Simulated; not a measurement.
Program: an electronic-structure code.

Input:

```yaml
crystal:
  periodic: [false, false, false]
  atoms:
    - { symbol: "N", position_ang: [-0.303585, 1.556198, -0.60332] }
    - { symbol: B, position_ang: [0.379045, 0.354041, -0.376051] }
    - { symbol: O, position_ang: [1.616511, 0.211738, -0.967675] }
    - { symbol: Si, position_ang: [-0.477528, -1.084903, 0.788674] }
    - { symbol: H, position_ang: [0.085682, 2.295921, -1.176481] }
    - { symbol: H, position_ang: [-1.21256, 1.760497, -0.216805] }
    - { symbol: H, position_ang: [2.025634, -0.634645, -0.766613] }
    - { symbol: H, position_ang: [-0.693836, -2.363035, 0.022775] }
    - { symbol: H, position_ang: [-1.812846, -0.654783, 1.331403] }
    - { symbol: H, position_ang: [0.393494, -1.44103, 1.964104] }
basis:
  gaussian: { orbitals: cc-pVDZ }
hamiltonian:
  xc: pbe0
neb:
  order_check: false
  images: 5
  f_tol: 0.03
  max_iterations: 8
  final_atoms:
    - { symbol: "N", position_ang: [-0.39489021, 1.32806296, -0.97876056] }
    - { symbol: B, position_ang: [0.40153152, 0.41352205, -0.27710239] }
    - { symbol: O, position_ang: [1.76753599, 0.59141059, -0.34114108] }
    - { symbol: Si, position_ang: [-0.48308269, -1.09715607, 0.76893721] }
    - { symbol: H, position_ang: [0.00666961, 2.09036781, -1.51253202] }
    - { symbol: H, position_ang: [-1.40258114, 1.28905386, -0.9984038] }
    - { symbol: H, position_ang: [2.25024798, -0.07035716, 0.16192219] }
    - { symbol: H, position_ang: [-1.98369855, -1.05005915, 0.67215363] }
    - { symbol: H, position_ang: [-0.12200859, -1.04616878, 2.23011378] }
    - { symbol: H, position_ang: [-0.03971292, -2.4486771, 0.27482403] }
  initial_path:
    images:
      - { positions_ang: [[-0.303585, 1.556198, -0.60332], [0.379045, 0.354041, -0.376051], [1.616511, 0.211738, -0.967675], [-0.477528, -1.084903, 0.788674], [0.085682, 2.295921, -1.176481], [-1.21256, 1.760497, -0.216805], [2.025634, -0.634645, -0.766613], [-0.693836, -2.363035, 0.022775], [-1.812846, -0.654783, 1.331403], [0.393494, -1.44103, 1.964104]] }
      - { positions_ang: [[-0.33247844, 1.48718017, -0.70939351], [0.37888375, 0.36231893, -0.34055168], [1.65442201, 0.31684056, -0.79045993], [-0.47416422, -1.0791275, 0.78313954], [0.06771592, 2.22542608, -1.27234537], [-1.27257389, 1.63728977, -0.44601627], [2.11171595, -0.46210689, -0.51105566], [-1.06084561, -2.06305803, 0.10498013], [-1.43648146, -0.6887285, 1.61888338], [0.36381699, -1.7360356, 1.56283037]] }
      - { positions_ang: [[-0.36137188, 1.41816234, -0.81546701], [0.3787225, 0.37059686, -0.30505235], [1.69233302, 0.42194313, -0.61324486], [-0.47080043, -1.07335199, 0.77760507], [0.04974983, 2.15493116, -1.36820975], [-1.33258779, 1.51408253, -0.67522754], [2.1977979, -0.28956878, -0.25549831], [-1.42785522, -1.76308106, 0.18718526], [-1.06011691, -0.72267399, 1.90636376], [0.33413998, -2.0310412, 1.16155674]] }
      - { positions_ang: [[-0.39026533, 1.3491445, -0.92154052], [0.37856126, 0.37887479, -0.26955303], [1.73024403, 0.52704569, -0.43602978], [-0.46743665, -1.06757649, 0.77207061], [0.03178375, 2.08443624, -1.46407412], [-1.39260168, 1.3908753, -0.90443881], [2.28387985, -0.11703066, 5.903e-05], [-1.79486482, -1.46310409, 0.26939039], [-0.68375237, -0.75661949, 2.19384414], [0.30446297, -2.3260468, 0.7602831]] }
      - { positions_ang: [[-0.39180695, 1.34211732, -0.94061387], [0.38621801, 0.39042388, -0.27206948], [1.74267469, 0.54850066, -0.40440022], [-0.472652, -1.07743635, 0.77102614], [0.02341237, 2.08641343, -1.48022675], [-1.39592817, 1.35693482, -0.93576047], [2.27266923, -0.10147283, 0.05401342], [-1.8578094, -1.32542244, 0.4036448], [-0.49650444, -0.85313592, 2.20593402], [0.18973767, -2.36692356, 0.59846341]] }
      - { positions_ang: [[-0.39334858, 1.33509014, -0.95968721], [0.39387476, 0.40197296, -0.27458594], [1.75510534, 0.56995562, -0.37277065], [-0.47786735, -1.08729621, 0.76998168], [0.01504099, 2.08839062, -1.49637939], [-1.39925465, 1.32299434, -0.96708213], [2.2614586, -0.08591499, 0.1079678], [-1.92075397, -1.1877408, 0.53789922], [-0.30925651, -0.94965235, 2.2180239], [0.07501237, -2.40780033, 0.43664372]] }
      - { positions_ang: [[-0.39489021, 1.32806296, -0.97876056], [0.40153152, 0.41352205, -0.27710239], [1.76753599, 0.59141059, -0.34114108], [-0.48308269, -1.09715607, 0.76893721], [0.00666961, 2.09036781, -1.51253202], [-1.40258114, 1.28905386, -0.9984038], [2.25024798, -0.07035716, 0.16192219], [-1.98369855, -1.05005915, 0.67215363], [-0.12200859, -1.04616878, 2.23011378], [-0.03971292, -2.4486771, 0.27482403]] }
  n_images: 5
```

Command:

```bash
$ dft run input.yaml --threads 1 --pin off --max-ram 2048MiB --backend cpu --events-out ev --progress --plain --runs-dir out
```

Problem. What does the program answer?

Solution. The program refused the input.

```
Error: YAML parse error: error: line 43 column 3: unknown field `n_images`, expected one of images, spring, climbing, order_check, relax_end_points, f_tol, exx_force_gate, max_iterations, max_displacement, density_extrapolation, optimiser, initial_path, freeze_fraction, magnetization_jump, magnetization_bend, levels_near_fermi, parallel_images, constraints, final_atoms
  --> <input>:43:3
   |
41 |       - { positions_ang: [[-0.39334858, 1.33509014, -0.95968721], […
42 |       - { positions_ang: [[-0.39489021, 1.32806296, -0.97876056], […
43 |   n_images: 5
   |   ^ unknown field `n_images`, expected one of images, spring, climbing, order_check, relax_end_points, f_tol, exx_force_gate, max_iterations, max_displacement, density_extrapolation, optimiser, initial_path, freeze_fraction, magnetization_jump, magnetization_bend, levels_near_fermi, parallel_images, constraints, final_atoms
```

The PBE0/cc-pVDZ path search behind this (10 atoms in its input) lasted 0.01 s of wall time on one thread of Arm Neoverse V1. The host was shared with other jobs. The program was a development build.
